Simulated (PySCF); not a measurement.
Isomers of C5H9ClOSi2, mass 175.988 u with the commonest isotopes. Method: PBE0/pcSseg-1 in PySCF (dipole) on a GFN2-xTB geometry, gas phase. One conformer each, none proved a minimum here; rigid rotors.

**Question.** Order these by dipole moment, largest first.
A. `[OH:1][Si@H:2]1[CH:3]=[CH:4][Si@@H:5]([CH2:6][Cl:7])[CH:8]=[CH:9]1` with H–O1–Si2–C3 -60°, C4–Si5–C6–Cl7 59°, O1–Si2–C3–C4 100°, C3–C4–Si5–C6 -99°, C4–Si5–C8–C9 -19°, O1–Si2–C9–C8 -100°
B. `[SiH3:1][O:2][C:3]1=[C:4]([Cl:5])[CH:6]=[CH:7][SiH2:8][CH2:9]1` with Si1–O2–C3–C4 1°, C3–C4–C6–C7 12°, C6–C7–Si8–C9 -20°, C7–Si8–C9–C3 32°, O2–C3–C9–Si8 154°
C. `[Cl:1][CH2:2][C:3]#[C:4][C@@H:5]1[CH2:6][SiH2:7][O:8][SiH2:9]1` with C4–C5–C6–Si7 -157°, C5–C6–Si7–O8 24°, C6–Si7–O8–Si9 -6°, Si7–O8–Si9–C5 -10°
D. `[SiH3:1][C:2]1=[CH:3][CH:4]=[CH:5][O:6][Si@@H:7]1[CH2:8][Cl:9]` with O6–Si7–C8–Cl9 170°, C2–C3–C4–C5 6°, C4–C5–O6–Si7 -10°, C5–O6–Si7–C8 137°, Si1–C2–Si7–O6 167°
E. `[CH:1]#[C:2]/[CH:3]=[CH:4]/[O:5][SiH2:6][C@H:7]([SiH3:8])[Cl:9]` with C3–C4–O5–Si6 -176°, C4–O5–Si6–C7 -179°, O5–Si6–C7–Si8 -57°

**Answer.** A (2.86 D), C (2.73 D), D (2.53 D), B (0.89 D), E (0.51 D).

**Question.** Order these by out-of-plane moment Σ m c² = (Ia + Ib − Ic)/2, largest first.
A. `[SiH3:1][O:2][C:3]1=[C:4]([Cl:5])[CH:6]=[CH:7][SiH2:8][CH2:9]1` with Si1–O2–C3–C4 1°, C3–C4–C6–C7 12°, C6–C7–Si8–C9 -20°, C7–Si8–C9–C3 32°, O2–C3–C9–Si8 154°
B. `[SiH3:1][C:2]1=[CH:3][CH:4]=[CH:5][O:6][Si@@H:7]1[CH2:8][Cl:9]` with O6–Si7–C8–Cl9 170°, C2–C3–C4–C5 6°, C4–C5–O6–Si7 -10°, C5–O6–Si7–C8 137°, Si1–C2–Si7–O6 167°
C. `[OH:1][Si@H:2]1[CH:3]=[CH:4][Si@@H:5]([CH2:6][Cl:7])[CH:8]=[CH:9]1` with H–O1–Si2–C3 -60°, C4–Si5–C6–Cl7 59°, O1–Si2–C3–C4 100°, C3–C4–Si5–C6 -99°, C4–Si5–C8–C9 -19°, O1–Si2–C9–C8 -100°
D. `[SiH3:1][C@H:2]([Cl:3])[SiH2:4][c:5]1[cH:6][cH:7][cH:8][o:9]1` with Si1–C2–Si4–C5 -60°, C2–Si4–C5–C6 148°
E. `[Cl:1][CH2:2][C:3]#[C:4][C@@H:5]1[CH2:6][SiH2:7][O:8][SiH2:9]1` with C4–C5–C6–Si7 -157°, C5–C6–Si7–O8 24°, C6–Si7–O8–Si9 -6°, Si7–O8–Si9–C5 -10°
F. `[OH:1][Si@H:2]1[CH:3]=[CH:4][Si@H:5]([CH2:6][Cl:7])[CH:8]=[CH:9]1` with H–O1–Si2–C3 -60°, C4–Si5–C6–Cl7 -175°, O1–Si2–C3–C4 152°, C3–C4–Si5–C6 93°, C4–Si5–C8–C9 25°, O1–Si2–C9–C8 -151°
G. `[CH2:1]=[CH:2][Si@@H:3]1[O:4][Si@:5]([CH3:6])([Cl:7])[C:8]1=[CH2:9]` with C1–C2–Si3–O4 -150°
H. `[CH:1]#[C:2]/[CH:3]=[CH:4]/[O:5][SiH2:6][C@H:7]([SiH3:8])[Cl:9]` with C3–C4–O5–Si6 -176°, C4–O5–Si6–C7 -179°, O5–Si6–C7–Si8 -57°
I. `[SiH3:1][CH2:2][O:3][Si:4]1([Cl:5])[CH:6]=[CH:7][CH:8]=[CH:9]1` with Si1–C2–O3–Si4 180°, C2–O3–Si4–Cl5 180°

**Answer.** C (138.98 u·Å²), G (134.18 u·Å²), F (77.98 u·Å²), I (74.27 u·Å²), D (58.31 u·Å²), E (31.40 u·Å²), B (21.25 u·Å²), H (15.16 u·Å²), A (12.73 u·Å²).

**Question.** Order these by radius of gyration √(Σ m r²/M), largest first.
A. `[OH:1][Si@H:2]1[CH:3]=[CH:4][Si@@H:5]([CH2:6][Cl:7])[CH:8]=[CH:9]1` with H–O1–Si2–C3 -60°, C4–Si5–C6–Cl7 59°, O1–Si2–C3–C4 100°, C3–C4–Si5–C6 -99°, C4–Si5–C8–C9 -19°, O1–Si2–C9–C8 -100°
B. `[SiH3:1][CH2:2][O:3][Si:4]1([Cl:5])[CH:6]=[CH:7][CH:8]=[CH:9]1` with Si1–C2–O3–Si4 180°, C2–O3–Si4–Cl5 180°
C. `[CH2:1]=[CH:2][Si@@H:3]1[O:4][Si@:5]([CH3:6])([Cl:7])[C:8]1=[CH2:9]` with C1–C2–Si3–O4 -150°
D. `[SiH3:1][C@H:2]([Cl:3])[SiH2:4][c:5]1[cH:6][cH:7][cH:8][o:9]1` with Si1–C2–Si4–C5 -60°, C2–Si4–C5–C6 148°
E. `[Cl:1][CH2:2][C:3]#[C:4][C@@H:5]1[CH2:6][SiH2:7][O:8][SiH2:9]1` with C4–C5–C6–Si7 -157°, C5–C6–Si7–O8 24°, C6–Si7–O8–Si9 -6°, Si7–O8–Si9–C5 -10°
F. `[CH:1]#[C:2]/[CH:3]=[CH:4]/[O:5][SiH2:6][C@H:7]([SiH3:8])[Cl:9]` with C3–C4–O5–Si6 -176°, C4–O5–Si6–C7 -179°, O5–Si6–C7–Si8 -57°
G. `[SiH3:1][C:2]1=[CH:3][CH:4]=[CH:5][O:6][Si@@H:7]1[CH2:8][Cl:9]` with O6–Si7–C8–Cl9 170°, C2–C3–C4–C5 6°, C4–C5–O6–Si7 -10°, C5–O6–Si7–C8 137°, Si1–C2–Si7–O6 167°

**Answer.** F (3.045 Å), E (2.943 Å), D (2.543 Å), B (2.488 Å), G (2.375 Å), C (2.346 Å), A (2.166 Å).

```csv
SMILES,point group,Ia (u·Å²),Ib (u·Å²),Ic (u·Å²),κ,μa (D),μb (D),μc (D)
[SiH3]C1=CC=CO[Si@@H]1CCl,C1,372.41,641.89,971.80,-0.36,2.29,0.63,0.85
C#C/C=C/O[SiH2][C@H]([SiH3])Cl,C1,195.15,1451.97,1616.80,-0.97,0.46,0.14,0.17
C=C[Si@@H]1O[Si@](C)(Cl)C1=C,C1,322.68,779.98,834.29,-0.91,1.10,2.02,0.84
[SiH3]OC1=C(Cl)C=C[SiH2]C1,C1,291.03,720.76,986.31,-0.69,0.66,0.55,0.26
O[Si@H]1C=C[Si@@H](CCl)C=C1,Cs,396.55,568.37,686.96,-0.43,2.05,1.99,0.00
[SiH3][C@H](Cl)[SiH2]c1ccco1,C1,247.36,949.34,1080.09,-0.92,2.66,0.67,0.10
[SiH3]CO[Si]1(Cl)C=CC=C1,Cs,361.68,801.77,1014.92,-0.71,0.07,2.83,0.00
ClCC#C[C@@H]1C[SiH2]O[SiH2]1,C1,195.35,1360.61,1493.16,-0.97,0.97,2.50,0.49
O[Si@H]1C=C[Si@H](CCl)C=C1,C1,251.52,953.32,1048.88,-0.94,1.73,1.71,1.20
```

Run times: 9 timed runs behind this (PBE0/pcSseg-1 NMR shielding; inputs of 18 atoms) took 64 s to 2.6 min of wall time each (median 1.8 min), on one thread of various Arm Neoverse and Intel Xeon processors. The hosts were shared with other jobs, which can slow a run.
